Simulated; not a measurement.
Program: an electronic-structure code. Geometries: PBE0-D4/def2-TZVP. ΔE: electronic, gas phase. CBS: MP2 limit from def2 TZ/QZ plus the TZ coupled-cluster correction, frozen cores. Functionals use def2-TZVPP. Elements past krypton have def2 core potentials. For Sn outer-core shells are correlated without core-valence functions, which leaves a few kJ/mol of doubt a bond. Each species was taken in one conformer, which may not be the lowest.

Consider the redistribution: `N[SiH2]CBS` + `F[CH2][SnH3]` → `[SiH3]CBS` + `N[CH](F)[SnH3]`.

`N[SiH2]CBS`:

```xyz
13

N     0.462    1.733    0.271
Si    0.112    0.356    1.240
C     0.199   -1.190    0.165
B    -0.843   -1.070   -0.965
S    -0.531   -0.310   -2.553
H    -0.119    1.942   -0.526
H     0.780    2.579    0.716
H    -1.221    0.367    1.913
H     1.152    0.312    2.302
H     1.233   -1.252   -0.184
H    -0.017   -2.027    0.836
H    -1.981   -1.414   -0.825
H     0.775   -0.027   -2.391
```

`F[CH2][SnH3]`:

Cartesian coordinates in Å:
```
F 1.109 1.371 1.051
C 0.634 0.929 -0.174
Sn -0.585 -0.845 0.097
H 1.491 0.713 -0.817
H 0.049 1.733 -0.627
H -1.909 -0.472 1.103
H -1.148 -1.354 -1.435
H 0.359 -2.076 0.802
```

`[SiH3]CBS`:

```xyz
11

Si   -1.051   -0.974   -0.425
C     0.563   -0.448    0.399
B     0.475    1.049    0.777
S     0.990    2.399   -0.267
H    -1.200   -0.285   -1.734
H    -1.047   -2.444   -0.654
H    -2.216   -0.630    0.431
H     1.362   -0.684   -0.310
H     0.670   -1.084    1.283
H    -0.020    1.410    1.804
H     1.473    1.692   -1.305
```

`N[CH](F)[SnH3]`:

Cartesian coordinates in Å:
```
N -1.438 0.654 -0.056
C -0.322 0.265 0.698
F -0.609 -0.774 1.619
Sn 1.290 -0.419 -0.595
H -2.192 1.032 0.505
H -1.794 -0.072 -0.663
H 0.011 1.106 1.311
H 2.403 -1.356 0.293
H 2.080 0.926 -1.286
H 0.570 -1.362 -1.826
```

| level | ΔE (kJ/mol) |
| --- | --- |
| PBE-D4 | 73.3 |
| ωB97X-V | 79.8 |
| ωB97M-V | 83.6 |
| PBE | 71.5 |
| r2SCAN | 80.9 |
| MP2/def2-TZVPP | 88.0 |
| SCS-MP2/def2-QZVPP | 89.1 |
| CCSD/CBS(def2) | 88.6 |

Q: What does CCSD(T)/CBS give? (Best estimate.)

A: Computed: +86.9 kJ/mol. The listed levels differ from it by -13.6, -7.1, -3.3, -15.4, -6.0, 1.1, 2.2, 1.7 kJ/mol.

Largest T1 diagnostic among the species: 0.013.

From PBE to PBE0 (25 % exact exchange), in def2-TZVPP and without D4, ΔE moves by +6.2 kJ/mol.

CCSD(T)/CBS has its own doubt, a few kJ/mol and more with outer-core shells, so smaller differences from it don't rank the levels.

Wall times of runs on species here (8 to 13 atoms): PBE-D4/def2-TZVPP single point (4 runs), 1.4 to 4.2 s each on 2 to 4 threads; wB97X-V/def2-TZVPP single point (4 runs), 4 to 13 s each on 2 to 4 threads; wB97M-V/def2-TZVPP single point (4 runs), 6 to 19 s each on 2 to 4 threads; MP2/def2-QZVPP single point (4 runs), 11 to 34 s each on 2 to 4 threads; PBE0-D4/def2-TZVP relaxation (4 runs), 11 to 63 s each on 2 to 4 threads; PBE0-D4/def2-TZVP vibrational analysis (2 runs), 65 s to 3.5 min each on 2 threads. They ran on various AMD EPYC, Arm Neoverse and Intel Xeon processors. The hosts were shared, so the times are rough. The program was a development build.
